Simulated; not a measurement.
**Molecular dynamics of H7N3Si**

input.yaml

```yaml
crystal:
  periodic: [false, false, false]
  atoms:
    - { symbol: Si, position_ang: [-0.267073, 0.057818, 0.373937] }
    - { symbol: H, position_ang: [0.907052, 0.035108, 1.541556] }
    - { symbol: "N", position_ang: [1.667477, -0.040621, 0.35403] }
    - { symbol: H, position_ang: [2.157086, -0.914592, 0.155152] }
    - { symbol: H, position_ang: [2.223228, 0.771969, 0.080163] }
    - { symbol: "N", position_ang: [-0.588939, 1.418856, -0.686413] }
    - { symbol: H, position_ang: [-1.402379, 1.305343, -1.284344] }
    - { symbol: H, position_ang: [-0.616928, 2.340215, -0.26305] }
    - { symbol: "N", position_ang: [-0.884148, -1.311764, -0.503467] }
    - { symbol: H, position_ang: [-1.078387, -2.172752, -0.009849] }
    - { symbol: H, position_ang: [-0.582288, -1.489579, -1.457414] }
basis:
  gaussian: { orbitals: "6-31G*" }
hamiltonian:
  xc: b3lyp
  dispersion: d4
md:
  timestep: 0.5
  n_steps: 200
  ensemble: nve
  temperature: 100.0
  initial_velocities: maxwell_boltzmann
  seed: 2072
```

Launched with:

```bash
$ dft run input.yaml --threads 1 --pin off --max-ram 2048MiB --backend cpu --events-out ev --progress --plain --runs-dir out
```

It starts at the highest image of a converged band. Of that band: Neighbouring images differ by up to 2.1 eV, so the band resolves the path poorly. A vibrational analysis at the climbing image gives 3 clearly imaginary modes (1539i, 132i, 93i cm⁻¹): a point of higher order, so a lower path passes nearby.

Output, in part (step lines, the closing report, with atoms numbered from 0):

```
md step     0: t =     0.00 fs  T =   100.0 K  F+E_penalty+E_count = -12460.85931956 eV  E_kin = 0.116334 eV  conserved = -12460.74298556 eV  (27 SCF iters)
md step     1: t =     0.50 fs  T =    97.4 K  F+E_penalty+E_count = -12460.85623311 eV  E_kin = 0.113323 eV  conserved = -12460.74291015 eV  (30 SCF iters)
md step     2: t =     1.00 fs  T =    90.3 K  F+E_penalty+E_count = -12460.84774813 eV  E_kin = 0.105038 eV  conserved = -12460.74271041 eV  (30 SCF iters)
md step     3: t =     1.50 fs  T =    81.2 K  F+E_penalty+E_count = -12460.83696496 eV  E_kin = 0.094494 eV  conserved = -12460.74247062 eV  (24 SCF iters)
md step     4: t =     2.00 fs  T =    73.3 K  F+E_penalty+E_count = -12460.82760265 eV  E_kin = 0.085309 eV  conserved = -12460.74229413 eV  (24 SCF iters)
md step     5: t =     2.50 fs  T =    68.9 K  F+E_penalty+E_count = -12460.82240137 eV  E_kin = 0.080147 eV  conserved = -12460.74225472 eV  (24 SCF iters)
md step     6: t =     3.00 fs  T =    68.4 K  F+E_penalty+E_count = -12460.82198672 eV  E_kin = 0.079627 eV  conserved = -12460.74235979 eV  (24 SCF iters)
md step     7: t =     3.50 fs  T =    70.7 K  F+E_penalty+E_count = -12460.82475735 eV  E_kin = 0.082211 eV  conserved = -12460.74254637 eV  (24 SCF iters)
[... lines left out ...]
Total energy: -12462.20319320 eV, -457.9775201655 hartree
Atom 0 at    -1.356970     0.136093     0.324841 Å, force     0.446667    -0.523136    -0.317375 eV/Å
Atom 1 at     3.458647     0.031641    -0.823852 Å, force     0.350231     0.122660    -0.918576 eV/Å
Atom 2 at     2.952116    -0.149365     0.013434 Å, force    -1.510813    -0.136019     1.170014 eV/Å
Atom 3 at     2.200699    -0.876993    -0.172197 Å, force     1.054903     1.674840     0.422572 eV/Å
Atom 4 at     2.575120     0.769846     0.371914 Å, force     0.060759    -1.642959    -0.636555 eV/Å
Atom 5 at    -0.379601     1.367353    -0.392323 Å, force     0.032024    -0.002884    -0.132851 eV/Å
Atom 6 at     0.386610     1.431894    -1.073356 Å, force    -0.432435    -0.218340     0.410629 eV/Å
Atom 7 at    -0.836115     2.246353    -0.224277 Å, force     0.246767     0.750624    -0.184854 eV/Å
Atom 8 at    -0.589464    -1.315471    -0.263679 Å, force    -0.336598    -0.236924     0.518136 eV/Å
Atom 9 at    -0.933494    -2.179390     0.161692 Å, force     0.311901     0.156511    -0.351571 eV/Å
Atom 10 at     0.267798    -1.450257    -0.795597 Å, force    -0.223405     0.055628     0.020433 eV/Å
Dipole moment:     0.125700     0.106168    -0.468995 e Å
```

The steps, from the saved trajectory:

| time (fs) | T (K) | potential energy less start (eV) | conserved less start (meV/atom) |
| --- | --- | --- | --- |
| 0 | 100 | 0.000 | 0.00 |
| 3 | 68 | 0.037 | 0.06 |
| 6 | 64 | 0.043 | 0.06 |
| 9 | 178 | -0.090 | 0.07 |
| 12 | 555 | -0.529 | -0.06 |
| 15 | 838 | -0.858 | 0.04 |
| 18 | 887 | -0.916 | -0.01 |
| 21 | 984 | -1.028 | 0.03 |
| 24 | 1104 | -1.168 | -0.03 |
| 27 | 1209 | -1.295 | -0.41 |
| 30 | 930 | -0.963 | 0.19 |
| 33 | 1203 | -1.288 | -0.48 |
| 36 | 1248 | -1.342 | -0.55 |
| 39 | 921 | -0.953 | 0.22 |
| 42 | 1227 | -1.317 | -0.53 |
| 45 | 1247 | -1.340 | -0.46 |
| 48 | 1043 | -1.096 | 0.14 |
| 51 | 1229 | -1.317 | -0.30 |
| 54 | 1046 | -1.099 | 0.13 |
| 57 | 1046 | -1.101 | -0.01 |
| 60 | 1051 | -1.106 | 0.01 |
| 63 | 1016 | -1.065 | 0.06 |
| 66 | 977 | -1.023 | -0.24 |
| 69 | 736 | -0.739 | 0.10 |
| 72 | 860 | -0.885 | -0.05 |
| 75 | 972 | -1.017 | -0.26 |
| 78 | 789 | -0.800 | 0.09 |
| 81 | 983 | -1.029 | -0.20 |
| 84 | 1129 | -1.200 | -0.27 |
| 87 | 966 | -1.007 | 0.04 |
| 90 | 1108 | -1.175 | -0.20 |
| 93 | 1183 | -1.260 | -0.06 |
| 96 | 1271 | -1.364 | -0.15 |
| 99 | 1202 | -1.283 | -0.04 |

The run went to its last step. The conserved energy stayed within 0.57 meV per atom of its start (net change -0.27 meV per atom), so the integration is sound. The kinetic energy rose, since the run started high on the potential surface and went downhill. It ends in pieces (H3N + H4N2Si), so much of that is their flight and rotation, not heat. A run of 0.1 ps of so small a system gives no equilibrium averages. The orbitals stay closed-shell, which can raise the energy where a bond breaks towards radicals; this wasn't checked here.

Between its relaxed ends the band would form H2–N3 and break Si1–H2, Si1–N3. These pairs go: H2–N3 1.41 → 1.00 Å, Si1–H2 1.66 → 4.95 Å, Si1–N3 1.94 → 4.33 Å. In the last frame they stand as after the step (other bonds may differ from the relaxed reactants and products). It ends as H3N + H4N2Si. Pairs count as bonded within 1.25 times the sum of covalent radii (0.12 Å more for H–H).

Last frame:

```xyz
11
Properties=species:S:1:pos:R:3
Si -1.357 0.136 0.325
H 3.459 0.032 -0.824
N 2.952 -0.149 0.013
H 2.201 -0.877 -0.172
H 2.575 0.770 0.372
N -0.380 1.367 -0.392
H 0.387 1.432 -1.073
H -0.836 2.246 -0.224
N -0.590 -1.315 -0.264
H -0.933 -2.179 0.162
H 0.268 -1.450 -0.796
```

Time of the run: 10 min on 1 thread of Arm Neoverse V2, on a shared host, peak memory 0.15 GiB.
